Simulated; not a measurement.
The numbers below are computed, except where a source is named.
Numerical settings for neutral roentgenium, [Rn] 5f14 6d10 7s1. Code: a radial shooting solver on a logarithmic mesh with Libxc functionals. Model: scalar-relativistic Kohn-Sham, PBE, spin-polarised, spherical densities, finite nucleus; open shells are filled with parallel spins first (spin-orbit coupling, left out, can overturn this in heavy ions); Fermi nuclear charge, rms radius 6.05 fm (estimated from 0.836 A^(1/3) + 0.57 fm). The defaults (mesh step 0.008 in ln r, mesh end at 40 bohr or more with all orbitals vanishing there, Anderson mixing 0.5 over 9 steps, residual threshold near 1e-9 with the energy settled to 1e-9 hartree or 1e-11 of itself, here a cap of 63 iterations) give E = -45781.155 hartree and 6d at -6.152 eV in 15 iterations. Run on one thread of a shared host, so times are rough (Intel(R) Xeon(R) Platinum 8488C): 0.38 s of CPU time, 0.38 s wall, 15 iterations on 2440 mesh points. Changes against that run (0 stands for a change within the tolerance of the run):

setting,iterations,converged,E (mhartree),e(6d) (meV),CPU (s)
mesh step in ln r 0.03,15,yes,+0.0493,0,0.13
mesh step in ln r 0.05,15,yes,+1.25,-0.0177,0.08
mesh step in ln r 0.012,15,yes,0,0,0.28
mesh end (bohr) 5,15,yes,+78.1,+1.67e+03,0.41
mesh end (bohr) 2,14,level above zero,+1.97e+04,+7.67e+04,0.33
residual threshold 1e-05,11,yes,0,-0.144,0.31
residual threshold 0.1,10,yes,+0.00157,+2.98,0.29
mixing 2.5,19,yes,0,0,0.48
"linear mixing, mixing 0.5",31,yes,0,0,0.63
"linear mixing, mixing 1",63,no,+3.56e+05,-1.05e+06,4.6
mixing history 20,21,yes,0,0,0.49
iteration cap 5,5,no,+2.87,-116,0.17

Settled on a wrong energy, with an occupied level pushed above zero by the early mesh end: mesh end (bohr) 2 (+19.7 hartree). Apart from these: settings that end as converged yet miss the energy by more than 1 mhartree: mesh step in ln r 0.05 (+0.00125 hartree); mesh end (bohr) 5 (+0.0781 hartree). A mesh that ends early acts as a hard wall.
